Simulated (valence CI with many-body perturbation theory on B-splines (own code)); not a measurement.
The numbers below are computed, except where a source is named.
Ladder of approximations for U XII

Level of theory: configuration interaction combined with many-body perturbation theory (CI+MBPT): three valence electrons over a frozen Dirac-Fock core [Xe] 4f14 5d10, radial functions for each j: 8 s, 8 p, 9 d, 9 f, 6 g, 3 h, 2 i, with the one-electron correlation potential Σ1 (screened to all orders), the two-electron term Σ2, the three-electron term Σ3, Breit, model QED; selected single and double excitations, second order for the rest, scaled by the run's own slope (own B-spline code, finite nucleus).

No measured levels were compared; by estimate levels hold to about 250 cm⁻¹ or 0.2 % of their energy and the worst to 1 %, as in measured heavy ions of charge 2 to 7; those with d or f electrons hold less well. Core correlation moves these levels by up to 13000 cm⁻¹, and in measured spectra 5 to 20 % of such shifts remained as error; rates that hang on mixing are uncertain with them.

Each rung adds one term. CI alone is the Dirac-Coulomb CI over the frozen core; QED comes last and gives the full result, which names the levels. Energies are above (6s^2 6p1/2) J=1/2 on the same rung, in eV. A blank means that the level has no clear partner on that rung.

Levels are named by their leading jj configuration (3d3/2^4 stands for four electrons in 3d with j = 3/2), which in mixed levels can hold well under half, so a name can repeat and another be missing. Letters in brackets count levels of one name in rising energy.

```tsv
Level	CI alone	Σ1	Σ2	Σ3	Breit	QED	Full
(6s^2 6p3/2) J=3/2	13.886	+0.3423	+0.0993	+0.0031	-0.1490	+0.0071	14.189
(5f5/2 6s^2) J=5/2	18.520	+0.1577	-1.2213	-0.0128	-0.3126	-0.0465	17.085
(5f7/2 6s^2) J=7/2	19.508	+0.2639	-1.1929	-0.0146	-0.3501	-0.0410	18.173
(6s 6p1/2^2) J=1/2	21.067	+0.1881	+0.4215	-0.0133	+0.0886	-0.1627	21.590
(6s 6p1/2 6p3/2) J=3/2 [a]	31.747	+0.4922	+0.8989	+0.0053	-0.0543	-0.1559	32.933
(6s 6p1/2 6p3/2) J=5/2	33.772	+0.5124	+0.5384	+0.0292	-0.0717	-0.1585	34.621
(5f5/2 6s 6p1/2) J=5/2 [a]	36.493	+0.3210	-0.4147	-0.0572	-0.2148	-0.2021	35.925
(6s 6p1/2 6p3/2) J=3/2 [b]	36.652	+0.5238	-0.1924	+0.0142	-0.1104	-0.1701	36.718
(5f5/2 6s 6p1/2) J=7/2	37.615	+0.3855	-0.4967	-0.0292	-0.2397	-0.2016	37.033
(5f7/2 6s 6p1/2) J=7/2 [a]	38.424	+0.3813	-0.5923	-0.0435	-0.2463	-0.2012	37.722
(6s 6p1/2 6p3/2) J=1/2	38.305	+0.5290	-0.7169	-0.0128	-0.0513	-0.1529	37.900
(5f5/2 6s 6p1/2) J=5/2 [b]	38.769	+0.3795	-0.6737	-0.0355	-0.2308	-0.2001	38.008
(5f5/2 6s 6p1/2) J=3/2	38.585	+0.3969	-0.3988	+0.0084	-0.1800	-0.1818	38.230
(5f7/2 6s 6p1/2) J=9/2	39.354	+0.4478	-0.5728	-0.0172	-0.2669	-0.1988	38.746
(5f7/2 6s 6p1/2) J=5/2	40.384	+0.4237	-0.5712	-0.0359	-0.2517	-0.2017	39.747
(5f7/2 6s 6p1/2) J=7/2 [b]	40.632	+0.4395	-0.6249	-0.1262	-0.2606	-0.2013	39.858
(6s^2 6d3/2) J=3/2	46.896	+1.008	-0.5203	+0.0079	-0.2055	-0.0406	47.146
(6s 6p3/2^2) J=5/2	46.102	+0.9110	+0.7158	+0.0077	-0.2142	-0.1066	47.416
(5f5/2 6s 6p3/2) J=5/2 [a]	49.826	+0.8787	-0.4413	+0.0342	-0.3003	-0.1398	49.857
(5f5/2 6s 6p3/2) J=7/2 [a]	50.144	+0.6588	-0.2964	-0.0028	-0.3723	-0.1979	49.933
(5f7/2 6s 6p3/2) J=9/2 [a]	50.510	+0.7112	-0.2738	-0.0194	-0.3900	-0.1954	50.343
(5f5/2 6s 6p3/2) J=5/2 [b]	50.833	+0.8063	-0.5164	-0.0246	-0.3166	-0.1385	50.643
(5f5/2 6s 6p3/2) J=3/2 [a]	51.118	+0.6682	-0.4475	-0.0525	-0.3632	-0.1959	50.727
(5f5/2 6s 6p3/2) J=1/2	51.538	+0.6673	-0.4726	-0.0834	-0.3671	-0.1976	51.084
(5f7/2 6s 6p3/2) J=11/2	51.327	+0.7684	-0.2759	-0.0794	-0.4069	-0.1921	51.141
(5f7/2 6s 6p3/2) J=7/2 [a]	51.755	+0.7597	-0.2935	-0.0122	-0.4067	-0.1939	51.608
(5f7/2 6s 6p3/2) J=5/2 [a]	52.613	+0.7682	-0.6347	-0.0398	-0.3881	-0.1889	52.130
(6s 6p3/2^2) J=1/2	51.850	+0.8607	-0.2092	+0.0064	-0.2166	-0.1495	52.141
(6s 6p3/2^2) J=3/2	52.491	+0.8394	-0.7146	-0.0105	-0.2609	-0.1599	52.184
(5f7/2 6s 6p3/2) J=9/2 [b]	52.585	+0.7141	-0.3028	-0.0742	-0.4063	-0.2003	52.315
(5f5/2^2 6s) J=7/2				+0.0051	-0.5144	-0.2405	53.401
```

The middle columns are the shifts that each term adds.

Question: How does the ionisation energy move along the ladder, and which term matters most?

Answer: CI alone 173.32, + Σ1 175.64, + Σ2 175.16, + Σ3 175.14, + Breit 174.89, + QED 174.89 eV. The largest step is Σ1, 2.32 eV. NIST lists 173 ± 2.5 eV (theoretical).

Timing: the calculation behind this took 3.1 min of wall time on one thread of Intel Xeon at 2.3 GHz. The host was shared, so the time is rough.
